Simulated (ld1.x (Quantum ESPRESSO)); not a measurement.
## Scattering properties, TM potential for Ne (Z = 10)

Ne (Z = 10), norm-conserving Troullier–Martins (Kleinman–Bylander form), made with ld1.x (Quantum ESPRESSO) 7.5 (PBE, scalar-relativistic). Core [He], reference 2s2 2p5 (charge +1). Waves: 2s (bound): rc 0.45 bohr; 3d channel at 0.1 Ry: rc 0.70 bohr; 2p (bound): rc 0.80 bohr. Local part: the p channel. Core correction: a·sin(br)/r model core inside 0.40 bohr.

The phase is arctan(r·u′/u) with u = r·R(r), unwrapped; energies in Ry, scanned from -6 to 5 Ry. A pole is an energy at which the radial function vanishes at the test radius. The pseudo phase is shifted by a multiple of π to meet the all-electron one at the reference energy, and phase errors are pseudo minus all-electron; the curves can meet again beyond the range given. Levels narrower than the energy grid can be missing from the lists of poles.

```
channel  radius (bohr)  reference energy (Ry)  poles, all-electron  poles, pseudo  unbroken range about the reference energy with phases within 0.05 rad  phase error 1 Ry above the reference energy (rad)
      s           0.90                  -4.09                 4.81           4.71                                                        the whole range                                             +0.000
      p           0.90                  -2.37                 3.85           4.00                                                        the whole range                                             +0.001
      d           0.90                   0.10                 none           none                                                        the whole range                                             +0.000
```

Phases in the d channel:

```tsv
E (Ry)	all-electron	pseudo
-6.00	1.224	1.224
-5.48	1.216	1.216
-4.96	1.208	1.208
-4.44	1.199	1.199
-3.92	1.189	1.189
-3.40	1.179	1.179
-2.88	1.167	1.167
-2.36	1.155	1.155
-1.84	1.143	1.143
-1.32	1.129	1.129
-0.80	1.113	1.113
-0.28	1.097	1.097
0.24	1.079	1.079
0.76	1.058	1.058
1.28	1.036	1.036
1.80	1.012	1.012
2.32	0.985	0.984
2.84	0.954	0.954
3.36	0.919	0.919
3.88	0.880	0.880
4.40	0.835	0.835
4.92	0.784	0.783
```

The run behind this took 0.61 s of wall time on one thread (processor not recorded).
